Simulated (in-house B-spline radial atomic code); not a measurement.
A calculation on Cf5+: its settings, and results tabulated from the run. Computed with a B-spline radial code for spherical atoms: scalar-relativistic (X2C) M06-L, spin-polarised, spherical fractional occupations, Fermi nucleus of rms radius 5.84348 fm.

Command:
```bash
python run_scf.py task.json out
```
Settings (nuclear radius in fm, mass in u):
```
Z                98
configuration    [Rn] 5f7
hamiltonian      x2c
method           m06l
spin_polarised   True
nucleus          fermi
rms_radius       5.84348
atomic_mass      251.07959
speed_of_light   137.035999084
```

Output (hartree, bohr):
```
 radial grid: 70 intervals, B-splines of order 8, outer radius 33.6842 bohr

 iter        energy (Eh)    residual
    1      -32949.247801    4.42e-01
    2      -32949.301979    1.35e-02
    3      -32949.303498    7.85e-03
    4      -32949.303925    4.88e-03
    5      -32949.304015    3.73e-03
    6      -32949.304049    2.89e-03
    7      -32949.304066    2.26e-03
    8      -32949.304077    1.79e-03
    9      -32949.304085    1.56e-03
   10      -32949.304092    1.13e-03
   11      -32949.304094    9.10e-04
   12      -32949.304095    7.32e-04
   13      -32949.304096    5.90e-04
   14      -32949.304097    4.76e-04
   15      -32949.304098    3.85e-04
   16      -32949.304098    3.11e-04
   17      -32949.304099    1.37e-04
   18      -32949.304099    3.00e-04
   19      -32949.304099    1.93e-04
   20      -32949.304099    1.94e-04
   21      -32949.304099    5.04e-05
   22      -32949.304099    2.03e-05
   23      -32949.304099    1.77e-05
   24      -32949.304099    3.97e-06
   25      -32949.304099    1.26e-06
   26      -32949.304099    1.21e-06
   27      -32949.304099    1.12e-06
   28      -32949.304099    1.16e-06
   29      -32949.304099    7.74e-07

 total energy                    -32949.30410
 kinetic                           41882.5966
 electron-nucleus                 -86295.9635
 Hartree                           12008.3168
 exchange-correlation               -544.2539

 orbital      occ     eigenvalue          <r>       <r^2>       <1/r>       r_max
 1s up      1.000     -4961.0813    0.0114171 0.000191029     162.849    0.006101
 1s down    1.000     -4961.0815    0.0114171 0.000191029     162.849    0.006101
 2s up      1.000      -953.9584    0.0508706  0.00314501     39.4351     0.04344
 2s down    1.000      -953.9569    0.0508703  0.00314497     39.4353     0.04344
 2p up      3.000      -782.0186    0.0484055  0.00289473     27.0245      0.0371
 2p down    3.000      -782.0171    0.0484051  0.00289467     27.0246      0.0371
 3s up      1.000      -248.3234      0.13344   0.0205582     13.7434      0.1243
 3s down    1.000      -248.2707     0.133427   0.0205544     13.7456      0.1243
 3p up      3.000      -200.8695     0.138567   0.0224181     10.5139      0.1278
 3p down    3.000      -200.8139     0.138551   0.0224135     10.5154      0.1278
 3d up      5.000      -160.1839     0.127788   0.0190901     9.37159      0.1055
 3d down    5.000      -160.1398     0.127769   0.0190844     9.37296      0.1054
 4s up      1.000       -67.7373     0.288392   0.0940339     5.74521      0.2763
 4s down    1.000       -67.7049     0.288477   0.0940798     5.74171      0.2764
 4p up      3.000       -52.1022     0.311528    0.110381     4.64602      0.2965
 4p down    3.000       -52.0781     0.311571    0.110393     4.64403      0.2966
 4d up      5.000       -36.6969     0.324314    0.121049     4.10189      0.3007
 4d down    5.000       -36.6695     0.324283    0.120987      4.1009      0.3008
 5s up      1.000       -17.3827      0.59366    0.393627     2.51591      0.5674
 5s down    1.000       -17.2104     0.590866    0.390004     2.53324      0.5662
 5p up      3.000       -12.4387     0.665163      0.4958     2.07569      0.6296
 5p down    3.000       -12.2172     0.661779    0.491121     2.09083       0.627
 4f up      7.000       -21.4890     0.315809    0.116043     3.74004      0.2584
 4f down    7.000       -21.4403     0.315716    0.115904     3.73972      0.2586
 5d up      5.000        -7.2456     0.767796    0.667468      1.7324      0.7048
 5d down    5.000        -6.9887      0.76541    0.664636     1.74266         0.7
 6s up      1.000        -4.3160       1.2544     1.75158     1.09465       1.171
 6s down    1.000        -4.1352      1.27494      1.8095     1.06929        1.18
 6p up      3.000        -3.0055       1.4931     2.48145    0.872314       1.371
 6p down    3.000        -2.8850      1.52662     2.59421     0.84756       1.391
 5f up      7.000        -2.5193      1.03085     1.24771     1.26128      0.8465
```


One-electron X2C: radii and densities carry no picture-change correction, so inner-shell <1/r> comes out high (for 1s by about 2 % at Z = 33, 5 % at 54, 10 % at 75, 30 % at 118) and <r> low.

Time and hardware: the run behind this took 2.8 s (wall time) on one thread (processor not recorded).
